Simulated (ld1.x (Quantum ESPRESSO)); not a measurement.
# Transferability test, PAW potential for Be (Z = 4)

beryllium, PAW, made with ld1.x (Quantum ESPRESSO) 7.5 (BP86, scalar-relativistic). Core none, reference 1s2 2s2 2p0. Waves: 1s (bound): rcut 0.65, rcutus 0.70 bohr; 2s (bound): rcut 0.65, rcutus 0.70 bohr; 2p (bound, empty): rcut 3.80, rcutus 4.35 bohr; 2p channel at 2.85 Ry: rcut 3.80, rcutus 4.35 bohr; 3d channel at -0.05 Ry: rcut 2.60, rcutus 3.40 bohr; 3d channel at 0.75 Ry: rcut 2.60, rcutus 3.40 bohr. Local part: all-electron potential smoothed inside 1.95 bohr (lloc = -1). Core correction: none. Augmentation charge: BESSEL, radius 0.60 bohr.

Energies are relative to the spin-unpolarised reference configuration 1s2 2s2 2p0; without spin polarisation the order of configurations can differ from experiment.

Its overlap operator is not positive definite in a basis up to 400 Ry (lowest eigenvalue d -5.44), so the file is unfit for use: the generalised eigenproblem breaks down once the basis is large enough, and its test numbers describe a broken file.

```tsv
valence configuration	charge	ΔE all-electron (eV)	error AE − PS (meV)
1s2 2s1 2p0	+1	9.640	-0.1
1s2 2s0 2p0	+2	27.504	-0.3
1s2 2s1.5 2p0	+0.5	3.807	0.0
1s2 2s0 2p2	0	7.280	+547
1s1 2s2 2p0	+1	128.510	-95
1s2 2s1 2p1	0	3.629	+311
1s2 2s0 2p1	+1	13.591	+178
```

Levels in the configuration 1s2 2s1.5 2p0:

| level | all-electron (eV) | pseudo (eV) |
| --- | --- | --- |
| 1s | -111.832 | -111.833 |
| 2s | -9.588 | -9.588 |

These tests converged, but a pseudo level misses the all-electron one widely, so the file describes the atom poorly there or has found another state: 1s2 2s0 2p2: empty 2s by 2.0 eV (a node warning on the way).

The ghost test of this file was not conclusive.

Run time: the run behind this needed 1.2 s on one thread (processor not recorded).
